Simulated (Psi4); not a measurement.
rhodium atom (Rh), quartet (all electrons, no relativity).

Input for Psi4:
```
memory 2 GB

molecule mol {
0 4
Rh    0.000000    0.000000    0.000000
}

set {
  basis 3-21g
  reference uhf
  scf_type pk
}

energy('scf')
print_variables()
```

What does this run give for the <S^2>, dipole moment, total energy?


```
Property                Result
-------------  ---------------
<S^2>                    3.752
dipole moment           0.00 D
total energy   -4664.058089 Ha
```

The SCF converged on a higher 4d⁸5s¹ state, not on the ground state: the two d holes sit in yz and y²−z², a determinant that mixes the ⁴F ground term with much ⁴P. The total energy therefore lies above that of the lowest quartet.
